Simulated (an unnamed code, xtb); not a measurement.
Two structures of C4H11Si+

Structure I: a singlet given by its coordinates. Structure II: a singlet given by its coordinates. Both are isolated ions in the gas phase, relaxed with PBE0-D3(BJ)/def2-SVP.

I (Å):

```xyz
16

C     0.0779    1.0899    0.9555
C     0.3117    1.2003   -0.5467
C     1.5079    0.2981   -0.9081
C    -0.0274   -2.3924   -0.0348
Si    1.1997   -1.0711    0.2981
H     0.9067    1.4945    1.5557
H    -0.8671    1.5267    1.3135
H    -0.0710    0.0067    1.2993
H     0.4889    2.2482   -0.8298
H    -0.5886    0.8763   -1.0915
H     2.4714    0.7840   -0.6853
H     1.5216   -0.0228   -1.9606
H     2.1104   -1.2773    1.4502
H     0.5195   -3.2146   -0.5356
H    -0.4553   -2.8062    0.8911
H    -0.8287   -2.0629   -0.7122
```

Close contacts (Å): C1–C2 1.52, C2–C3 1.54, C3–Si5 1.85, C4–Si5 1.83, C1–H6 1.10, C1–H7 1.10, C1–H8 1.15, C2–H9 1.10, C2–H10 1.10, C3–H11 1.10, C3–H12 1.10, C4–H14 1.11, C4–H15 1.10, C4–H16 1.10, Si5–H8 1.94, Si5–H13 1.48.

II (Å):

```xyz
16

C    -2.1770   -0.8966   -1.9699
C    -0.3181   -2.0079    0.4886
C    -1.5502    0.3501   -2.6221
C    -0.4472    0.8513   -1.6971
Si   -0.6293   -1.6313   -1.2765
H    -2.7103   -1.5511   -2.6761
H    -2.8708   -0.6322   -1.1555
H     0.3370   -2.1734   -2.2641
H     0.7541   -1.9623    0.7346
H    -0.6468   -3.0512    0.6598
H    -0.8941   -1.3594    1.1647
H    -1.1281    0.0941   -3.6064
H    -2.2940    1.1417   -2.7947
H    -0.8249    1.2141   -0.7293
H     0.2152    1.6150   -2.1326
H     0.3293    0.0432   -1.4548
```

Close contacts (Å): C1–C3 1.54, C1–Si5 1.85, C2–Si5 1.83, C3–C4 1.52, C1–H6 1.10, C1–H7 1.10, C2–H9 1.10, C2–H10 1.11, C2–H11 1.10, C3–H12 1.10, C3–H13 1.10, C4–H14 1.10, C4–H15 1.10, C4–H16 1.15, Si5–H8 1.48, Si5–H16 1.94.

Energies in hartree; the thermal terms are from PBE0-D3(BJ)/def2-SVP harmonic frequencies (ideal gas, rigid rotor, one conformer each, 298.15 K, 1 atm) and include the zero-point energy:

|  | I | II |
| --- | --- | --- |
| E, CCSD(T)/def2-SVP | −447.103380 | −447.104077 |
| E, MP2/def2-SVP | −447.009739 | −447.010449 |
| E, MP2/def2-TZVPP | −447.433649 | −447.434396 |
| zero-point energy | 0.138791 | 0.138723 |
| H(298 K) − E | 0.147367 | 0.147327 |
| G(298 K) − E | 0.107730 | 0.107559 |

**Question.** Correct the CCSD(T) difference for the basis set by the MP2 change, then work out ΔE, ΔE₀, ΔH and ΔG for I → II in kcal/mol (1 Eh = 627.51 kcal/mol) and the equilibrium ratio [II]/[I].

**Answer.** 1. Differences II − I: CCSD(T) −0.000697, MP2 in the small set −0.000710, MP2 in the large set −0.000747 Eh.
2. ΔE = −0.000697 + (−0.000747 − (−0.000710)) = −0.000734 Eh = −0.46 kcal/mol.
3. ΔE₀ = ΔE + ΔZPE = −0.000734 + (−0.000068) Eh = −0.50 kcal/mol.
4. ΔH = ΔE + (−0.000040) Eh = −0.49 kcal/mol.
5. ΔG = ΔE + (−0.000171) Eh = −0.57 kcal/mol, so ΔS = (ΔH − ΔG)/T = +1.2 J/(mol K).
6. kT = 0.9442 mEh, so K = [II]/[I] = exp(−ΔG/kT) = exp(+0.96) ≈ 2.6.

The two are too close for this level to say which is favoured. An error of 1 kcal/mol in ΔG would change K by a factor of 5.4. Mirror images and further conformers aren't counted.

Other levels gave ΔE = −0.5 (PBE0-D3(BJ)/def2-SVP); −0.4 (HF/def2-SVP); −0.4 (MP2/def2-SVP); −0.4 (CCSD(T)/def2-SVP) kcal/mol. The correlated steps freeze 9 core orbitals. Programs: unnamed code.
